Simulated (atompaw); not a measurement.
## PBE PAW (atompaw) dataset for Ag, scalar-relativistic all-electron reference.

silver, PAW, made with atompaw 4.2.0.5 (PBE, scalar-relativistic). Core [Ar] 3d10, reference 4s2 4p6 4d8 5s0 5p0 (charge +3). Waves: 4s (bound): rc 1.05 bohr; 5s (bound, empty): rc 1.40 bohr; 4p (bound): rc 1.25 bohr; 5p (bound, empty): rc 1.85 bohr; 4d (bound): rc 1.85 bohr; 4d channel at -1.65 Ry: rc 1.70 bohr. Local part: ultrasoft scheme with l = 3 at 0 Ry, radius 1.45 bohr. Core correction: smooth core density matched at 1.20 bohr. Augmentation charge: sinc compensation charge, radius 1.45 bohr; PAW radius 1.85 bohr; waves and projectors: custom polynom2 7 10 vanderbiltortho.

What the tests gave:

```
Cutoffs needed                                           : 230 Ry and over 300 Ry (the cutoffs (Ry, on a coarse ladder) from which the occupation-weighted sum of valence levels, in a spherical-Bessel basis at the reference potential, stays within 10 and 1 mRy of its value at 400 Ry)
Ghost test                                               : no extra level below or beside the all-electron valence levels (s, p, d, f tested) (spherical-Bessel basis up to 400 Ry, 20 bohr box)
Lowest eigenvalue of the overlap operator                : 0.62 (s channel)
Overlap eigenvalues printed by atompaw (projector basis) : 0.467, 0.807, 3.99, 22.7, 50.9, 528
Share of each valence orbital outside the PAW sphere     : 4s 1 %, 5s 74 %, 4p 2 %, 5p 86 %, 4d 12 %
```

Generation and tests took about 5.6 s on one core of a shared server CPU.
